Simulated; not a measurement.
Match the barriers

Saddle point of C3H10Si, closed shell (C₃H₁₀Si (C[SiH](C)C) → C₂H₆Si (C=[SiH]C) + CH₄; bonds formed: C2–H4; bonds broken: Si1–C2, C3–H4), PBE0-D4/def2-TZVP structure:

| atom | x (Å) | y (Å) | z (Å) |
| --- | --- | --- | --- |
| Si1 | -0.5193 | 0.5426 | 0.0296 |
| C2 | 1.6335 | 0.0810 | 0.1570 |
| C3 | -0.6944 | 0.4586 | -1.7055 |
| H4 | 0.8024 | 0.1626 | -0.9064 |
| H5 | -0.4034 | 1.8466 | 0.7379 |
| C6 | -1.1132 | -0.8338 | 1.1258 |
| H7 | 2.4253 | 0.6377 | -0.3507 |
| H8 | 1.5711 | 0.4876 | 1.1729 |
| H9 | 1.8812 | -0.9795 | 0.2084 |
| H10 | -1.1668 | -0.4011 | -2.1699 |
| H11 | -0.6485 | 1.3522 | -2.3190 |
| H12 | -0.6041 | -0.8617 | 2.0899 |
| H13 | -0.9802 | -1.7955 | 0.6251 |
| H14 | -2.1836 | -0.6972 | 1.3047 |

Computed with an electronic-structure code (basis: def2-TZVPP, with def2-QZVPP for the basis limit); correlated methods freeze the cores. Extrapolation: Hartree–Fock as exp(−7.88 √X), correlation as X^−2.97. Four methods, as single points on the PBE0-D4 structures, gave these electronic barriers from the start structure: 3.842, 3.910, 4.167, 4.800 eV.

(1) The methods were, in alphabetical order, BLYP-D4, CCSD(T), HF, r2SCAN-D4. Which gave which? (Judge from chemistry; the calculation decides.)

The T1 diagnostic stays at or below 0.012. The restricted Hartree–Fock reference is unstable towards an unrestricted one at one or more of these structures.

## Answers

(1) Computed: BLYP-D4 3.842; r2SCAN-D4 3.910; CCSD(T) 4.167; HF 4.800 eV. For comparison, CCSD(T) at an estimated basis limit (MP2 extrapolated from triple and quadruple zeta, plus CCSD(T) − MP2 in triple zeta) gives 4.119 eV.

For scale, one of the runs: CCSD(T)/def2-TZVPP, 275 basis functions, launched by `dft run in.yaml --threads 4 --pin off --events-out ev --progress --plain --max-ram 9574MiB`. Time: 2.7 min of wall clock on 4 CPU threads of an Arm Neoverse V1; the host was shared. Peak host memory: 7.4 GiB.
